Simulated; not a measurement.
As10+, 23 electrons, occupied as [Ne] 3s1 3p6 3d6 (not the ground configuration). Method: scalar-relativistic Kohn-Sham, r2SCAN, spin-polarised, spherical densities, finite nucleus; open shells are filled with parallel spins first; meta-GGA in the generalised Kohn-Sham scheme; Fermi nuclear charge, rms radius 4.0968 fm; computed with a radial shooting solver on a logarithmic mesh with Libxc functionals.

Unscreened Slater integrals over Kohn-Sham orbitals (eV). They are taken over the spin-up orbitals.

\begin{tabular}{lr}
integral & value \\ \hline
F0(3d,3d) & 44.802 \\
F2(3d,3d) & 22.257 \\
F4(3d,3d) & 14.186 \\
F0(3d,3p) & 43.680 \\
F2(3d,3p) & 21.342 \\
G1(3d,3p) & 25.100 \\
G3(3d,3p) & 15.965 \\
F0(3d,3s) & 43.802 \\
G2(3d,3s) & 19.257 \\
F0(3d,2p) & 58.967 \\
F2(3d,2p) & 14.305 \\
G1(3d,2p) & 11.824 \\
G3(3d,2p) & 6.7496 \\
F0(3p,3p) & 43.154 \\
F2(3p,3p) & 21.840 \\
F0(3p,3s) & 43.240 \\
G1(3p,3s) & 28.640 \\
F0(3p,2p) & 57.914 \\
F2(3p,2p) & 12.710 \\
G0(3p,2p) & 5.0077 \\
G2(3p,2p) & 5.3362 \\
F0(3s,3s) & 43.383 \\
F0(3s,2p) & 57.350 \\
G1(3s,2p) & 5.1355 \\
F0(2p,2p) & 140.23 \\
F2(2p,2p) & 66.292 \\
\end{tabular}

Derived for the open shells (J is the average intra-shell exchange parameter used in DFT+U). 3d: Racah B = F2/49 - 5 F4/441 = 0.2934 eV, C = 35 F4/441 = 1.126 eV, C/B = 3.84, F4/F2 = 0.637, J = (F2 + F4)/14 = 2.603 eV.

Run time: the calculation behind this took 0.17 s of wall time on one thread (processor not recorded).
